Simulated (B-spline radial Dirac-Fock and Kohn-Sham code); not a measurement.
**Ionisation cross sections of Cl⁺ by electron impact**

System: Cl⁺, [Ne] 3s2 3p4.

The computed values come from a B-spline atomic structure program: the relativistic binary-encounter-Bethe (RBEB) model with Dirac-Fock orbital kinetic energies; direct ionisation only. For shells bound by less than 100 eV the term U + B of the denominator is divided by n when n is 3 or more, and by 2 for n = 1, 2 in singly charged ions. Excitation-autoionisation and multiple ionisation are left out; it is a semi-empirical estimate, least reliable for totals near the maximum.

Orbital inputs (open shells are filled statistically over j, and the NIST value is set on the highest orbital of the configuration average):

| subshell | N | B (eV) | source of B | U (eV) |
| --- | --- | --- | --- | --- |
| 1s | 2 | 2878.2 | Dirac-Fock −ε | 3774.6 |
| 2s | 2 | 303.4 | Dirac-Fock −ε | 602.0 |
| 2p1/2 | 2 | 233.7 | Dirac-Fock −ε | 568.8 |
| 2p3/2 | 4 | 231.9 | Dirac-Fock −ε | 561.7 |
| 3s | 2 | 40.27 | Dirac-Fock −ε | 91.54 |
| 3p1/2 | 1.33 | 23.96 | NIST ionisation energy + computed splitting | 72.79 |
| 3p3/2 | 2.67 | 23.81 | NIST ionisation energy | 72.07 |

```tsv
T (eV)	total (b)	K shell (b)	L shell (b)	M shell (b)
30	2.55e+07	–	–	2.55e+07
40	5.71e+07	–	–	5.71e+07
50	8.05e+07	–	–	8.05e+07
70	1.04e+08	–	–	1.04e+08
100	1.12e+08	–	–	1.12e+08
150	1.07e+08	–	–	1.07e+08
200	9.73e+07	–	–	9.73e+07
300	8.10e+07	–	252000	8.07e+07
500	6.06e+07	–	878000	5.97e+07
1000	3.81e+07	–	1.32e+06	3.68e+07
2000	2.28e+07	–	1.26e+06	2.15e+07
3000	1.66e+07	102	1.09e+06	1.55e+07
5000	1.10e+07	1570	847000	1.02e+07
10000	6.25e+06	2740	546000	5.70e+06
15000	4.47e+06	2830	410000	4.06e+06
20000	3.53e+06	2710	333000	3.19e+06
30000	2.54e+06	2400	247000	2.29e+06
50000	1.70e+06	1930	170000	1.53e+06
100000	1.03e+06	1370	106000	922000
200000	680000	1000	71100	607000
300000	564000	869	59600	504000
1e+06	433000	739	46900	385000
```

On this grid the total peaks at 100 eV with 1.12 × 10⁻¹⁶ cm², about 4.2 times the lowest threshold.
